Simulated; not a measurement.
`C[Si](O)(Cl)Cl` + H₂O → `O[Si](O)(Cl)Cl` + CH₄  (formal hydrolysis of the Si–C bond)

Program: an electronic-structure code. Geometries: PBE0-D4/def2-TZVP. ΔE: electronic, gas phase. CCSD(T)/CBS adds triple-zeta CCSD(T) − MP2 to the extrapolated MP2 energy (def2 sets, frozen cores). This one scheme is used for every species. Each species was taken in one conformer, which may not be the lowest.

```
         species  MP2/def2-QZVPP energy (Eh)
`C[Si](O)(Cl)Cl`                 -1324.30012
             H₂O                   -76.34932
`O[Si](O)(Cl)Cl`                 -1360.26009
             CH₄                   -40.42633
```

Task: Work out ΔE.

Result: ΔE = (-1360.26009) + (-40.42633) − (-1324.30012) − (-76.34932) = -0.03698 Eh = -97.1 kJ/mol. CCSD(T)/CBS gives -95.9 kJ/mol.

Task: What do rigid-rotor, harmonic-oscillator terms from PBE0-D4/def2-TZVP frequencies (298.15 K, 1 bar) make of the CCSD(T)/CBS value? (Best estimate.)

Result: Computed: ΔZPE = +1.4 kJ/mol, ΔH = -95.5 kJ/mol, ΔS = -10 J/(mol·K), ΔG = -92.6 kJ/mol.

Largest T1 diagnostic among the species: 0.010.

The D4 term adds +3.4 kJ/mol with B3LYP and +2.1 kJ/mol with PBE0; it sums over pairs of atoms, weighted by their polarisabilities, and B3LYP, whose exchange is more repulsive, gets the larger term. From BLYP to BHLYP (50 % exact exchange), in def2-TZVPP and without D4, ΔE moves by −6.4 kJ/mol. In def2-TZVPP, CCSD(T) changes the Hartree–Fock value by +16.6 kJ/mol (the triples alone add +1.8 kJ/mol) and MP2 changes it by +16.8 kJ/mol.

B3LYP here is the variant with VWN-RPA as its local correlation; programs differ in this.

Wall-clock times of runs on species here (3 to 9 atoms): PBE0-D4/def2-TZVPP single point (4 runs), 0.2 to 3.4 s each on 2 to 4 threads; PBE0-D4/def2-TZVP relaxation (4 runs), 0.8 to 28 s each on 2 to 4 threads; MP2/def2-QZVPP single point (2 runs), 9.5 to 21 s each on 4 threads; PBE0-D4/def2-TZVP vibrational analysis (4 runs), 0.8 s to 2.1 min each on 2 to 4 threads. They ran on Arm Neoverse V1 or Arm Neoverse V2 (where recorded). Some hosts were shared, so the times are rough. The program was a development build.
